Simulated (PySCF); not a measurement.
Cost against size for one kind of job: PBE0-D3(BJ)/def2-SVP geometry optimisation, gas phase in PySCF 2.14.0; work: geometry optimisation from a GFN2-xTB start shaken at random. Hardware: Arm Neoverse N1, one thread, no GPU (shared host). The host was shared with other jobs, so the times are rough. Peak memory is the resident size of the whole Python process, interpreter and libraries included.

```json
{"species (SMILES)": "c1coc([C@@H]2CC[SiH2]2)c1", "atoms": "19", "electrons": "74", "basis functions": "180", "SCF cycles": "82", "gradient evaluations": "12", "wall time": "5.5 min", "peak memory": "0.82 GiB"}
{"species (SMILES)": "C#CC1=C[C@@H](C)[Si@@H](O)C1", "atoms": "19", "electrons": "74", "basis functions": "180", "SCF cycles": "132", "gradient evaluations": "18", "wall time": "?", "peak memory": "?"}
{"species (SMILES)": "C#C[C@@H]1C[Si@@H]1/C=C\\OC", "atoms": "19", "electrons": "74", "basis functions": "180", "SCF cycles": "67", "gradient evaluations": "9", "wall time": "4.0 min", "peak memory": "0.96 GiB"}
{"species (SMILES)": "Cc1ccc(O[SiH3])cc1", "atoms": "19", "electrons": "74", "basis functions": "180", "SCF cycles": "50", "gradient evaluations": "7", "wall time": "?", "peak memory": "?"}
{"species (SMILES)": "C#C[C@@H]1C[Si@@H]1/C=C/OC", "atoms": "19", "electrons": "74", "basis functions": "180", "SCF cycles": "82", "gradient evaluations": "11", "wall time": "?", "peak memory": "?"}
{"species (SMILES)": "C#C[SiH2]O/C=C\\CC=C", "atoms": "19", "electrons": "74", "basis functions": "180", "SCF cycles": "131", "gradient evaluations": "18", "wall time": "8.0 min", "peak memory": "0.76 GiB"}
{"species (SMILES)": "Cc1cc(N([SiH3])[SiH3])on1", "atoms": "19", "electrons": "84", "basis functions": "184", "SCF cycles": "48", "gradient evaluations": "7", "wall time": "3.7 min", "peak memory": "0.87 GiB"}
```

Task: Estimate the withheld figures.

Result: `C#CC1=C[C@@H](C)[Si@@H](O)C1`: 8.2 min, 0.76 GiB; `Cc1ccc(O[SiH3])cc1`: 3.2 min, 0.85 GiB; `C#C[C@@H]1C[Si@@H]1/C=C/OC`: 5.2 min, 0.76 GiB.
